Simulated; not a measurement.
Results of a calculation; reference values are marked as such.
K III, configuration [Ne] 3s2 3p5. Level of theory: non-relativistic Kohn-Sham, TASK exchange with Perdew-Wang LDA correlation, spin-polarised, spherical densities, point nucleus; open shells are filled with parallel spins first; meta-GGA in the generalised Kohn-Sham scheme (a radial shooting solver on a logarithmic mesh with Libxc functionals).

Local quantities along the radius. ELF = 1/(1 + alpha^2) is the electron localisation function; alpha = (tau - tau_W)/tau_unif compares the Pauli kinetic energy density with that of the uniform gas (summed over spins); 4 pi r^2 rho is in e/bohr; r v_xc is r times the local exchange-correlation potential of spin up (hartree bohr, multiplicative part alone).

| r (bohr) | ELF | alpha | 4 pi r^2 rho | r v_xc |
|---|---|---|---|---|
| 0.006339 | 1.000 | 0.01407 | 1.800 | -0.2268 |
| 0.008123 | 1.000 | 0.01542 | 2.763 | -0.2543 |
| 0.01041 | 1.000 | 0.01734 | 4.160 | -0.2871 |
| 0.01334 | 1.000 | 0.02017 | 6.114 | -0.3248 |
| 0.01709 | 0.999 | 0.02451 | 8.710 | -0.3663 |
| 0.02191 | 0.999 | 0.03148 | 11.93 | -0.4080 |
| 0.02807 | 0.998 | 0.04344 | 15.53 | -0.4434 |
| 0.03597 | 0.996 | 0.06561 | 18.99 | -0.4639 |
| 0.0461 | 0.988 | 0.1108 | 21.46 | -0.4798 |
| 0.05907 | 0.957 | 0.2126 | 22.09 | -0.5892 |
| 0.0757 | 0.828 | 0.4562 | 20.57 | -0.8141 |
| 0.097 | 0.502 | 0.9966 | 17.79 | -0.6428 |
| 0.1243 | 0.264 | 1.671 | 15.85 | -0.5867 |
| 0.1593 | 0.310 | 1.493 | 16.72 | -0.7762 |
| 0.2041 | 0.587 | 0.8381 | 20.12 | -0.9193 |
| 0.2616 | 0.801 | 0.4982 | 22.75 | -0.9930 |
| 0.3352 | 0.857 | 0.4089 | 20.91 | -1.081 |
| 0.4296 | 0.765 | 0.5535 | 14.50 | -1.239 |
| 0.5549 | 0.275 | 1.625 | 7.625 | -0.4621 |
| 0.711 | 0.106 | 2.901 | 5.030 | -0.8131 |
| 0.9112 | 0.560 | 0.8867 | 5.864 | -1.089 |
| 1.168 | 0.862 | 0.3998 | 6.284 | -1.146 |
| 1.496 | 0.869 | 0.3887 | 4.570 | -1.233 |
| 1.917 | 0.749 | 0.5781 | 2.127 | -1.333 |
| 2.457 | 0.398 | 1.229 | 0.5935 | -0.1851 |
| 3.149 | 0.058 | 4.025 | 0.09074 | 0.5722 |
| 4.035 | 0.002 | 20.10 | 0.007049 | -0.1537 |
| 5.171 | 0.000 | 169.4 | 0.0002343 | -0.06369 |

On this mesh the ELF has minima near r = 0.14, 0.71 bohr, which separate the shells, and maxima near 0.34 (0.86), 1.3 (0.88).

Run time: the run behind this needed 0.14 s on one thread (processor not recorded).
